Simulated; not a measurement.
Results of a calculation; reference values are marked as such.
Question: Ionisation of U+, [Rn] 5f3 7s2, to U2+, [Rn] 5f4, under several functionals. Dirac Kohn-Sham, spin-unpolarised, spherical densities, finite nucleus; open shells fill j = l - 1/2 first; a radial shooting solver on a logarithmic mesh with Libxc functionals. The NIST Atomic Spectra Database gives 11.6 eV (measured). Rank these functionals by the error of their Delta-SCF ionisation energy: PW91; LDA (Slater exchange, Perdew-Wang correlation); XLYP; PBEsol.

Answer: From best to worst: PBEsol 11.855 eV (+0.255); PW91 11.954 eV (+0.354); LDA (Slater exchange, Perdew-Wang correlation) 12.219 eV (+0.619); XLYP 12.256 eV (+0.656). Spin polarisation and multiplet splitting are left out, so open shells lie too high by an amount that depends on their filling.

Beside tabulated values, note that spin-unpolarised runs miss the spin-polarisation part of the exchange energy of open shells.

Time and hardware: 8 timed runs behind this took 0.1 to 0.11 s of wall time each (median 0.1 s), on one thread (processor not recorded).
